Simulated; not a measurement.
Cost and result for the atomization energy of `CO[Si](F)F` radical (8 atoms, 7 bonds).

Charge 0, multiplicity 2. All single points use the PBE0-D4/def2-TZVP geometry. It is one conformer, not always the lowest. Program: an electronic-structure code. All runs use 4 threads of an AMD EPYC 7B13 on a shared host. Times are those of one run each, without the atoms' runs, and a repeat can differ threefold. Electronic energies, without spin–orbit coupling; frozen cores. CCSD(T)/CBS adds CCSD(T) − MP2 in def2-TZVPP to the MP2 limit, and its time is that of the two runs behind it. T1 = 0.014; ⟨S²⟩ of the reference is 0.75.

CCSD(T)/CBS is a level of theory with its own doubt, some kJ/mol a heavy atom from the limit and from the frozen cores, so smaller differences don't rank the functionals.

```
                           level  functions  wall time  atomization (kcal/mol)  difference from CCSD(T)/CBS  per bond
 PBE-D4/def2-TZVPP (with forces)        208        2 s                   783.2                         12.6       1.8
              PBE0-D4/def2-TZVPP        208      2.7 s                   762.9                         -7.7      -1.1
             BHLYP-D4/def2-TZVPP        208      2.9 s                   736.4                        -34.2      -4.9
         CAM-B3LYP-D4/def2-TZVPP        208      3.1 s                   772.9                          2.3       0.3
               B2PLYP/def2-TZVPP        208      4.2 s                   761.0                         -9.6      -1.4
           r2SCANh-D4/def2-TZVPP        208      4.7 s                   765.4                         -5.2      -0.7
              ωB97X-V/def2-TZVPP        208      6.5 s                   768.4                         -2.2      -0.3
               B97M-V/def2-TZVPP        208      7.5 s                   767.0                         -3.6      -0.5
                CCSD(T)/def2-SVP         89        8 s                   708.4                        -62.2      -8.9
ωB97M-V/def2-TZVPP (with forces)        208      8.5 s                   767.6                         -3.0      -0.4
                  MP2/def2-QZVPP        388       14 s                   788.9                         18.3       2.6
              CCSD(T)/def2-TZVPP        208    3.6 min                   747.4                        -23.2      -3.3
               CCSD(T)/CBS(def2)          –    3.9 min                   770.6                          0.0       0.0
```

Leaving LDA and LC-ωPBE aside and taking each functional with its dispersion term where it has one, the values spread over 46.7 kcal/mol, from BHLYP-D4 to PBE-D4. LDA lies +108.0 kcal/mol from PBE without D4, its usual overbinding. In def2-TZVPP, CCSD(T) changes the Hartree–Fock value by +184.8 kcal/mol (the triples alone add +11.7 kcal/mol) and MP2 changes it by +211.9 kcal/mol; breaking electron pairs costs correlation energy, which Hartree–Fock lacks. The D4 term adds +5.4 kcal/mol with B3LYP and +2.8 kcal/mol with PBE0; it sums over pairs of atoms, weighted by their polarisabilities, and B3LYP, whose exchange is more repulsive, gets the larger term.

B3LYP here is the variant with VWN-RPA as its local correlation; programs differ in this.
